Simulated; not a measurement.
`C[SiH2]C(=N)N`, relaxed with RKS PBE0-D4/def2-TZVP in the Gaussian-basis code of the program from a PBE-D4/def2-SVP geometry. The force threshold is 0.005 eV/Å; the program also tests the step.

The species carries charge 0 and has multiplicity 1.

Start:

```xyz
13

C    -0.787    1.508   -1.223
Si   -0.692   -0.297   -0.709
C     0.680   -0.475    0.620
N     1.688    0.319    0.445
N     0.538   -1.452    1.578
H    -1.385    1.654   -2.144
H    -1.224    2.123   -0.411
H     0.252    1.856   -1.392
H    -0.344   -1.191   -1.870
H    -1.997   -0.806   -0.136
H     2.426    0.164    1.161
H    -0.375   -1.876    1.743
H     1.220   -1.527    2.338
```

Q: By how much does the energy fall, and how many steps does the optimiser take? (An estimate is asked.)

A: Computed: 5.77 kJ/mol, in 12 steps, 1 of them rejected.

Q: Which bonds change most? (Estimate.)

A: The calculation gave: C1–Si2 from 1.879 to 1.858 Å; Si2–H9 from 1.506 to 1.488 Å; Si2–H10 from 1.513 to 1.495 Å; Si2–C3 from 1.919 to 1.901 Å.

Q: Give the relaxed structure. (An estimate is asked.)

A: Computed: 
```xyz
13

C    -0.784    1.500   -1.229
Si   -0.668   -0.279   -0.703
C     0.682   -0.472    0.621
N     1.678    0.318    0.498
N     0.540   -1.469    1.547
H    -1.461    1.621   -2.077
H    -1.139    2.123   -0.406
H     0.211    1.849   -1.512
H    -0.323   -1.173   -1.841
H    -1.954   -0.777   -0.126
H     2.396    0.155    1.209
H    -0.368   -1.870    1.703
H     1.190   -1.527    2.315
```

Wall time of a run on this molecule (13 atoms): PBE0-D4/def2-TZVP relaxation, 44 s. It ran on 4 threads of Arm Neoverse V1. The host was shared, and the program was a development build.
